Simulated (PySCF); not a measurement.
Isomers of C6H15NSSi, mass 161.069 u with the commonest isotopes. The calculation used PBE0/pcSseg-1 in PySCF (dipole) on a GFN2-xTB geometry, gas phase. One conformer each, none proved a minimum here; rigid rotors.

Question: Order these by dipole moment, largest first.
A. `[CH2:1]=[CH:2][C@@:3]([CH3:4])([NH2:5])[CH2:6][SiH2:7][S:8][CH3:9]` with C1–C2–C3–C4 7°, C2–C3–N5–H -63° and 178°, C2–C3–C6–Si7 55°, C3–C6–Si7–S8 180°, C6–Si7–S8–C9 180°
B. `[CH3:1][CH2:2][NH:3][SiH2:4][C@H:5]([CH3:6])[C:7]([CH3:8])=[S:9]` with C1–C2–N3–Si4 -152°, C2–N3–Si4–C5 169°, N3–Si4–C5–C6 170°, Si4–C5–C7–C8 -96°
C. `[CH3:1][NH:2][SiH2:3][CH2:4]/[C:5]([CH3:6])=[CH:7]\[S:8][CH3:9]` with C1–N2–Si3–C4 60°, N2–Si3–C4–C5 -176°, Si3–C4–C5–C6 -80°, C5–C7–S8–C9 167°

Answer: B (2.97 D), A (2.23 D), C (0.42 D).

Question: Order these by rotational constant C, largest first.
A. `[CH3:1][CH2:2][NH:3][SiH2:4][C@H:5]([CH3:6])[C:7]([CH3:8])=[S:9]` with C1–C2–N3–Si4 -152°, C2–N3–Si4–C5 169°, N3–Si4–C5–C6 170°, Si4–C5–C7–C8 -96°
B. `[CH3:1][NH:2][SiH2:3][CH2:4]/[C:5]([CH3:6])=[CH:7]\[S:8][CH3:9]` with C1–N2–Si3–C4 60°, N2–Si3–C4–C5 -176°, Si3–C4–C5–C6 -80°, C5–C7–S8–C9 167°
C. `[CH2:1]=[CH:2][C@@:3]([CH3:4])([NH2:5])[CH2:6][SiH2:7][S:8][CH3:9]` with C1–C2–C3–C4 7°, C2–C3–N5–H -63° and 178°, C2–C3–C6–Si7 55°, C3–C6–Si7–S8 180°, C6–Si7–S8–C9 180°

Answer: A (551.5 MHz), C (486.7 MHz), B (467.4 MHz).

Question: Order these by rotational constant B, smallest first.
A. `[CH2:1]=[CH:2][C@@:3]([CH3:4])([NH2:5])[CH2:6][SiH2:7][S:8][CH3:9]` with C1–C2–C3–C4 7°, C2–C3–N5–H -63° and 178°, C2–C3–C6–Si7 55°, C3–C6–Si7–S8 180°, C6–Si7–S8–C9 180°
B. `[CH3:1][CH2:2][NH:3][SiH2:4][C@H:5]([CH3:6])[C:7]([CH3:8])=[S:9]` with C1–C2–N3–Si4 -152°, C2–N3–Si4–C5 169°, N3–Si4–C5–C6 170°, Si4–C5–C7–C8 -96°
C. `[CH3:1][NH:2][SiH2:3][CH2:4]/[C:5]([CH3:6])=[CH:7]\[S:8][CH3:9]` with C1–N2–Si3–C4 60°, N2–Si3–C4–C5 -176°, Si3–C4–C5–C6 -80°, C5–C7–S8–C9 167°

Answer: A (532.6 MHz), C (607.5 MHz), B (636.4 MHz).

```json
{"SMILES": "C=C[C@@](C)(N)C[SiH2]SC", "point group": "C1", "Ia (u·Å²)": "222.90", "Ib (u·Å²)": "948.85", "Ic (u·Å²)": "1038.28", "κ": "-0.95", "μa (D)": "1.26", "μb (D)": "1.05", "μc (D)": "1.51"}
{"SMILES": "CN[SiH2]C/C(C)=C\\SC", "point group": "C1", "Ia (u·Å²)": "326.46", "Ib (u·Å²)": "831.93", "Ic (u·Å²)": "1081.18", "κ": "-0.74", "μa (D)": "0.41", "μb (D)": "0.01", "μc (D)": "0.10"}
{"SMILES": "CCN[SiH2][C@H](C)C(C)=S", "point group": "C1", "Ia (u·Å²)": "296.60", "Ib (u·Å²)": "794.07", "Ic (u·Å²)": "916.37", "κ": "-0.85", "μa (D)": "2.38", "μb (D)": "0.24", "μc (D)": "1.76"}
```

Time and hardware: 3 timed runs behind this (PBE0/pcSseg-1 NMR shielding; inputs of 24 atoms) took 56 s to 3.2 min of wall time each, on one thread of various Arm Neoverse and Intel Xeon processors. The hosts were shared with other jobs.
